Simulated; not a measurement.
Dispersion coefficients C6 (hartree bohr^6) between ground-configuration atoms and ions, from the Casimir-Polder integral (3/pi) of alpha_A(iw) alpha_B(iw). Calculated with a radial shooting solver on a logarithmic mesh with Libxc functionals: non-relativistic Kohn-Sham, LB94 model potential, spin-polarised, spherical densities, point nucleus; open shells are filled with parallel spins first (spin-orbit coupling, left out, can overturn this in heavy ions). Response by self-consistent Sternheimer equations with the Hartree and adiabatic LDA kernel. For heavy and open-shell atoms this level of theory can miss by tens of per cent.

C6       F3+     Cu     Mg   Zr2+    F2+    S3+      S
F3+   0.8411
Cu     9.759  172.9
Mg     13.50  283.0  486.6
Zr2+   6.440  87.87  130.2  52.86
F2+    1.144  13.03  17.87  8.703  1.557
S3+    3.183  44.83  66.88  26.66  4.290  13.58
S      9.432  148.6  231.3  82.50  12.65  42.39  136.3

Static polarisabilities (bohr^3): F3+ ([He] 2s2 2p2) 0.9498, Cu ([Ar] 3d10 4s1) 30.99, Mg ([Ne] 3s2) 60.66, Zr2+ ([Kr] 4d2) 10.57, F2+ ([He] 2s2 2p3) 1.239, S3+ ([Ne] 3s2 3p1) 5.214, S ([Ne] 3s2 3p4) 19.92. The combination rule 2 Ca Cb / ((alpha_b/alpha_a) Ca + (alpha_a/alpha_b) Cb) gives 42.76 for Cu-S3+, against 44.83 from the integral.

Timing: 7 timed runs behind this took 0.18 to 0.95 s of wall time each (median 0.35 s), on one thread (processor not recorded).
